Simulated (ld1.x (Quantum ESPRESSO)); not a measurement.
**Building the ultrasoft potential for Te (PBE, scalar-relativistic).**

```
Element                 : tellurium (Te)
Generator               : ld1.x (Quantum ESPRESSO) 7.5
Type                    : ultrasoft
Functional              : PBE
Relativity              : scalar-relativistic
Frozen core             : [Kr] 4d10
Valence charge          : 6
Reference configuration : 5s2 5p4
Partial waves           : 5s (bound): rcut 1.40, rcutus 1.80 bohr; 5s channel at -0.6 Ry: rcut 1.40, rcutus 1.80 bohr; 5p (bound): rcut 1.40, rcutus 1.70 bohr; 5p channel at 1.35 Ry: rcut 1.40, rcutus 1.70 bohr; 5d channel at 0.45 Ry: rcut 1.05, rcutus 1.25 bohr; 5d channel at 2.05 Ry: rcut 1.05, rcutus 1.25 bohr
Local potential         : all-electron potential smoothed inside 1.25 bohr (lloc = -2)
Core correction         : none
Augmentation charge     : built from norm-conserving waves at rcut, not smoothed further
```

Problem. Does this generation succeed?

Solution. No. ld1.x (Quantum ESPRESSO) 7.5 stopped with "run_pseudo: Errors in PS-KS equation": the pseudo-atom solver did not find the valence states with the expected number of nodes, which is the usual sign of a ghost state. Before that it printed "Warning: n=2, l=1 expected 0 nodes, found 1".

Cost: the run behind this lasted 1.5 s of wall time on one thread (processor not recorded).
